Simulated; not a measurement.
Several settings on one geometry of B(OEt)3 (C6H15BO3) (that of the charge 0 singlet, PBE-D4/def2-SVP). The program on 2 threads of AMD EPYC 7R13 on a shared host and a share (18 GiB) of an NVIDIA H100 80GB HBM3; times are rough.

```xyz
25

B    -0.0066   -0.1932   -0.7302
O     0.2529   -0.4494    0.6056
C     1.0478    0.3290    1.4864
C     2.4882    0.4603    1.0081
H     0.5970    1.3350    1.6511
H     1.0204   -0.1872    2.4701
H     3.0960    1.0276    1.7429
H     2.9484   -0.5399    0.8768
H     2.5427    0.9902    0.0347
O     0.0583    1.0178   -1.3826
C    -0.0662    2.3022   -0.7971
C    -1.4009    2.4974   -0.0872
H     0.7798    2.5143   -0.1013
H     0.0291    3.0345   -1.6274
H    -1.4863    3.5301    0.3101
H    -2.2432    2.3234   -0.7871
H    -1.5140    1.7926    0.7624
O    -0.3710   -1.2527   -1.5243
C    -0.3703   -2.5865   -1.0255
C    -1.6671   -2.9216   -0.2989
H    -0.2362   -3.2522   -1.9057
H     0.4966   -2.7442   -0.3447
H    -1.6758   -3.9871    0.0111
H    -1.7768   -2.2961    0.6098
H    -2.5428   -2.7442   -0.9570
```

Totals from different functionals, basis sets or treatments of relativity can't be compared as stabilities.

The 6-31G sets use Cartesian d functions. Correlated methods freeze 10 core orbitals.

The spins typed aren't always the lowest for that charge.

Question: Give the basis size and estimate the energy, ⟨S²⟩ and time of these runs.

| run | method | charge | state | further keys |
| --- | --- | --- | --- | --- |
| 1 | RKS PBE-QIDH/6-31++G** | 0 | singlet | scf: {omitted_lower_state_checks: [starts]}; forces asked |
| 2 | UKS RPBE-D4/cc-pVDZ | 1 | doublet | scf: {omitted_lower_state_checks: [starts]} |
| 3 | RKS BHLYP-D3(BJ)-ATM/cc-pVDZ | 0 | singlet | pseudopotentials: {relativity: none}; scf: {omitted_lower_state_checks: [starts]} |

Answer: 
| run | functions | energy (Eh) | ⟨S²⟩ | wall time |
| --- | --- | --- | --- | --- |
| 1 | 280 | -487.5972 | – | 10 s |
| 2 | 215 | -488.0799 | 0.75 | 7.5 s |
| 3 | 215 | -488.0929 | – | 8.5 s |
